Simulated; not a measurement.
Cost and result for the atomization energy of `F[CH]([GeH3])[SbH2]` (10 atoms, 9 bonds).

Z-matrix (Å, degrees):
```
C
Ge 1 1.972
Sb 1 2.190 2 115.0
F 1 1.395 2 109.5 3 121.9
H 1 1.095 2 110.2 3 -120.0
H 2 1.535 1 108.7 3 -59.5
H 2 1.537 1 108.0 3 59.9
H 2 1.539 1 110.2 3 -179.9
H 3 1.711 1 91.8 2 -70.8
H 3 1.712 1 94.6 2 20.4
```

Total charge 0; spin multiplicity 1. Correlated methods include outer-core shells of Ge, Sb, which these sets cover unevenly. Scalar relativity is left out up to krypton. Sb takes the def2 core potential. The geometry is a stationary point of PBE0-D4/def2-TZVP. Program: an electronic-structure code. All runs use 4 threads of a server CPU on a shared host. Times are those of one run each, without the atoms' runs, and a repeat can differ threefold. Electronic energies, without spin–orbit coupling; frozen cores. CCSD(T)/CBS adds CCSD(T) − MP2 in def2-TZVPP to the MP2 limit, and its time is that of the two runs behind it. T1 = 0.013. With those shells the extrapolation isn't a true limit. B3LYP takes the VWN-RPA correlation (the form of Gaussian; ORCA's B3LYP/G). HSE06 is the plane-wave form, built on full-range PBE exchange.

CCSD(T)/CBS is a level of theory with its own doubt, some kJ/mol a heavy atom from the limit and from the frozen cores, so smaller differences don't rank the functionals.

```csv
level,functions,wall time,atomization (kcal/mol),difference from CCSD(T)/CBS,per bond
LDA (SPW92)/def2-TZVPP,244,1.2 s,784.4,106.2,11.8
revPBE-D4/def2-TZVPP,244,1.8 s,665.3,-12.9,-1.4
BLYP-D4/def2-TZVPP,244,1.8 s,675.4,-2.8,-0.3
BHLYP-D4/def2-TZVPP,244,2.9 s,654.4,-23.8,-2.6
PBE0-D4/def2-TZVPP,244,3 s,668.5,-9.7,-1.1
HSE06-D4/def2-TZVPP,244,3.1 s,668.3,-9.9,-1.1
B3LYP-D4/def2-TZVPP (with forces),244,4.4 s,675.1,-3.1,-0.3
ωB97X-V/def2-TZVPP,244,6 s,682.3,4.1,0.5
B97M-V/def2-TZVPP,244,7.5 s,684.1,5.9,0.7
CCSD(T)/def2-SVP,116,10 s,624.3,-53.9,-6.0
MP2/def2-QZVPP,465,23 s,666.4,-11.8,-1.3
CCSD(T)/def2-TZVPP,244,3.5 min,660.5,-17.7,-2.0
CCSD(T)/CBS(def2),–,3.9 min,678.2,0.0,0.0
```

From r2SCAN to r2SCAN0 (25 % exact exchange), in def2-TZVPP and without D4, the atomization energy moves by −13.2 kcal/mol: exact exchange takes away binding that semilocal exchange gives to molecules. Leaving LDA and LC-ωPBE aside and taking each functional with its dispersion term where it has one, the values spread over 29.7 kcal/mol, from BHLYP-D4 to B97M-V. LDA lies +107.6 kcal/mol from PBE without D4, its usual overbinding. The D4 term adds +9.2 kcal/mol with B3LYP and +4.8 kcal/mol with PBE0; it sums over pairs of atoms, weighted by their polarisabilities, and B3LYP, whose exchange is more repulsive, gets the larger term.

For some Ge, Se and Sn compounds the MP2-based and the directly extrapolated limit differ by 10 to 25 kJ/mol.
